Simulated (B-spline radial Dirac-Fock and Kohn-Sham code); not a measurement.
Characteristic X-ray lines: Db¹³⁺

System: Db¹³⁺, [Rn] 5f6 (tabulated as the ground configuration, which this calculation does not bear out).

Level of theory: Dirac-Fock energy differences between relaxed states, corrected for Breit and QED terms; a radial finite-basis atomic code. A line energy is the difference of two single-hole energies; the list is a selection of electric-dipole transitions between resolved j subshells. No correlation.

```
 line  energy (keV)  wavelength (Å)
 Kβ2'       159.087        0.077935
Kβ2''       158.585        0.078182
  Kβ1       154.522        0.080237
  Kβ3       152.728        0.081180
  Kα1       137.328        0.090283
  Kα2       129.854        0.095480
  Lγ4        31.557         0.39289
  Lγ6        30.684         0.40407
  Lγ3        30.253         0.40983
  Lγ2        29.750         0.41675
  Lγ1        29.577         0.41920
  Lγ5        28.509         0.43489
  Lβ3        25.688         0.48266
  Lβ1        25.382         0.48848
  Lβ4        23.894         0.51889
  Lβ5        23.231         0.53369
  Lβ7        22.828         0.54313
   Lη        22.405         0.55337
  Lβ2        22.189         0.55877
 Lβ15        22.102         0.56096
```
